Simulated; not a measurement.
Total energies of C44H42, a nanocrystal cut from cubic diamond from the program at PBE0-D4/def2-SVP, gas phase (1 Eh = 27.2114 eV = 2625.5 kJ/mol). The reference geometry is relaxed at r2SCAN-D4/def2-SVP.

```csv
state,geometry,energy (Eh)
charge 0 singlet,reference,-1699.30931
charge 1 doublet,reference,-1699.03048
charge -1 doublet,reference,-1699.23910
free C atom (triplet),–,-37.76066
free H atom (doublet),–,-0.50029
```

Single mean-field runs in def2-SVP are fitted with def2-universal-jkfit.

Problem. Work out the vertical ionisation energy to the doublet.

Solution. E(charge 1 doublet) − E(charge 0 singlet) = -1699.03048 − (-1699.30931) = 0.27883 Eh = 7.59 eV. For comparison, −ε of the highest occupied level is 6.38 eV at this level, 1.21 eV less.

Problem. Work out the vertical electron affinity, to the doublet.

Solution. E(charge 0 singlet) − E(charge -1 doublet) = -1699.30931 − (-1699.23910) = -0.07021 Eh = -1.91 eV; negative, so the extra electron isn't bound. The basis lacks diffuse functions, which makes affinities too small.

Problem. Give the fundamental gap IE − EA, the Mulliken electronegativity (IE + EA)/2 and the hardness (IE − EA)/2.

Solution. From the values in Eh: IE − EA = 0.27883 − (-0.07021) = 0.34904 Eh = 9.50 eV; (IE + EA)/2 = 2.84 eV; (IE − EA)/2 = 4.75 eV. The HOMO–LUMO gap of the same run is 7.44 eV, 2.06 eV smaller than the fundamental gap.

Problem. What is the binding energy per atom against free atoms?

Solution. Atoms: 44 × (-37.76066) + 42 × (-0.50029) = -1682.48122 Eh. Binding: -1682.48122 − (-1699.30931) = 16.82809 Eh = 457.92 eV, or 5.32 eV for each of 86 atoms (no zero-point energy, no counterpoise term).

At PBE0-D4/def2-SVP the highest occupied level of the charge -1 doublet lies above zero (up to 2.97 eV). By energy differences it is unbound by 1.91 eV (vertical, to the charge 0 singlet, at PBE0-D4/def2-SVP) and held by the finite basis.

Timing: 3 timed runs behind this (PBE0-D4/def2-SVP single point; inputs of 86 atoms) took 10 to 16 s of wall time each, on one NVIDIA H100 GPU, with 4 threads of AMD EPYC 7R13. Launch command: `dft run in.yaml --threads 4 --pin off --events-out ev --progress --plain --max-ram 46080MiB --backend cuda --devices 0, --max-vram 37GiB`. The hosts and some GPUs were shared, and the program was a development build.
